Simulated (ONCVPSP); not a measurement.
**cerium (Ce): ONCV pseudisation with PBE, scalar-relativistic reference atom.**

| Item | Value |
| --- | --- |
| Element | cerium (Ce) |
| Generator | ONCVPSP 4.0.1 |
| Type | optimised norm-conserving Vanderbilt (ONCV) |
| Functional | PBE |
| Relativity | scalar-relativistic |
| Frozen core | [Kr] 4d10 |
| Valence charge | 12 |
| Reference configuration | 4f1 5s2 5p6 5d1 6s2 |
| Partial waves | 5s+6s: rc 2.55 bohr, ncon 3, nbas 7, qcut 6.2 1/bohr, 2 projectors; 5p: rc 2.80 bohr, ncon 4, nbas 8, qcut 6.2 1/bohr, 2 projectors, debl 1.1 Ha; 5d: rc 2.40 bohr, ncon 4, nbas 9, qcut 3.5 1/bohr, local; 4f: rc 1.80 bohr, ncon 3, nbas 8, qcut 9.9 1/bohr, 2 projectors, debl 2.8 Ha |
| Local potential | the d channel |
| Core correction | Teter function, fcfact 5.25, rcfact 1.35 |

All-electron outer shells of the reference configuration (PBE, scalar-relativistic, ld1.x):

| shell | level (eV) | outermost node (bohr) | outermost maximum (bohr) |
| --- | --- | --- | --- |
| 4d | -110.49 | 0.31 | 0.66 |
| 5s | -40.59 | 0.75 | 1.37 |
| 5p | -23.22 | 0.81 | 1.55 |
| 4f | -5.38 | – | 0.71 |
| 6s | -3.74 | 1.82 | 3.72 |
| 5d | -3.06 | 0.92 | 2.15 |

(1) Is a potential produced?

Results:

(1) No. ONCVPSP 4.0.1 stopped with "test_data: rc < rc(lloc) for l = 3. Not allowed.": the input breaks a rule of the program: no channel may have a smaller radius than the local channel.

Timing: the ONCVPSP run behind this lasted 0.01 s of wall time on one thread (processor not recorded).
